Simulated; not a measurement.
Dispersion coefficients C6 (hartree bohr^6) between ground-configuration atoms and ions, from the Casimir-Polder integral (3/pi) of alpha_A(iw) alpha_B(iw). All-electron calculation, scalar-relativistic Kohn-Sham, LB94 model potential, spin-polarised, spherical densities, finite nucleus; open shells are filled with parallel spins first; Fermi nuclear charge, rms radius of each element as measured or else 0.836 A^(1/3) + 0.57 fm. Program: a radial shooting solver on a logarithmic mesh with Libxc functionals. Response by self-consistent Sternheimer equations with the Hartree and adiabatic LDA kernel, the relativistic mass of each level held fixed and spin-orbit coupling left out.

C6,Mg+,Al2+,Si3+,P4+,S5+,Cl6+,Ar7+,K8+
Mg+,104.9,,,,,,,
Al2+,54.14,28.97,,,,,,
Si3+,32.33,17.73,11.05,,,,,
P4+,21.07,11.77,7.428,5.048,,,,
S5+,14.58,8.254,5.265,3.608,2.596,,,
Cl6+,10.53,6.030,3.880,2.677,1.937,1.452,,
Ar7+,7.868,4.547,2.947,2.045,1.487,1.119,0.8656,
K8+,6.038,3.516,2.293,1.599,1.167,0.8819,0.6842,0.5423

Static polarisabilities (bohr^3): Mg+ ([Ne] 3s1) 27.13, Al2+ ([Ne] 3s1) 11.70, Si3+ ([Ne] 3s1) 6.276, P4+ ([Ne] 3s1) 3.804, S5+ ([Ne] 3s1) 2.494, Cl6+ ([Ne] 3s1) 1.729, Ar7+ ([Ne] 3s1) 1.250, K8+ ([Ne] 3s1) 0.9328. The combination rule 2 Ca Cb / ((alpha_b/alpha_a) Ca + (alpha_a/alpha_b) Cb) gives 8.196 for S5+-Al2+, against 8.254 from the integral.

Run times: 8 timed runs behind this took 0.37 to 0.4 s of wall time each (median 0.37 s), on one thread (processor not recorded).
